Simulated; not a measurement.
Ge₅C. Charge 0, multiplicity 1. Geometry PBE-D4/def2-SVP.

```xyz
6

Ge   -0.197   -1.790   -1.368
Ge    1.014    0.434   -1.084
Ge    0.143   -1.113    1.065
Ge   -1.788    0.227   -0.562
Ge    1.222    1.318    1.445
C    -0.394    0.924    0.505
```

B3LYP takes the VWN-RPA correlation. Another isomer (singlet) lies 0.48 eV lower at PBE0-D4/def2-TZVP; other spin states weren't run for this one.

Question: Estimate the orbital energies around the gap (eV) with PBE-D4/def2-TZVP, r2SCAN-D4/def2-TZVP, B3LYP-D4/def2-TZVP, PBE0-D4/def2-TZVP, r2SCAN0-D4/def2-TZVP.

Answer: 
```
orbital  PBE-D4/def2-TZVP  r2SCAN-D4/def2-TZVP  B3LYP-D4/def2-TZVP  PBE0-D4/def2-TZVP  r2SCAN0-D4/def2-TZVP
 HOMO−9            -12.66               -13.25              -13.96             -14.34                -14.72
 HOMO−8            -11.45               -11.92              -12.59             -12.91                -13.23
 HOMO−7             -9.98               -10.35              -10.99             -11.23                -11.49
 HOMO−6             -8.90                -9.31               -9.87             -10.10                -10.37
 HOMO−5             -7.09                -7.43               -7.77              -8.07                 -8.29
 HOMO−4             -6.98                -7.29               -7.62              -7.91                 -8.13
 HOMO−3             -6.45                -6.77               -7.24              -7.47                 -7.68
 HOMO−2             -5.79                -6.06               -6.30              -6.56                 -6.74
 HOMO−1             -5.72                -5.98               -6.22              -6.46                 -6.64
   HOMO             -5.30                -5.56               -5.89              -6.12                 -6.29
   LUMO             -3.44                -3.50               -2.91              -2.85                 -2.90
 LUMO+1             -3.24                -3.28               -2.72              -2.64                 -2.68
 LUMO+2             -2.31                -2.27               -1.75              -1.64                 -1.62
 LUMO+3             -1.71                -1.64               -1.17              -1.04                 -1.01
 LUMO+4             -1.36                -1.27               -0.78              -0.62                 -0.58
 LUMO+5             -1.25                -1.08               -0.69              -0.52                 -0.43
```

Wall time of the runs with 6 atoms in the input: PBE-D4/def2-TZVP single point, 3.1 s; r2SCAN-D4/def2-TZVP single point, 5.5 s; B3LYP-D4/def2-TZVP single point, 7 s; PBE0-D4/def2-TZVP single point, 9 s; r2SCAN0-D4/def2-TZVP single point, 9.5 s. They ran on 4 threads of Intel Xeon 6975P-C. Launch command: `dft run in.yaml --threads 4 --pin off --events-out ev --progress --plain --max-ram 4787MiB`. The times give a sense of scale, and aren't a controlled comparison. The hosts were shared with other jobs. The program was a development build.
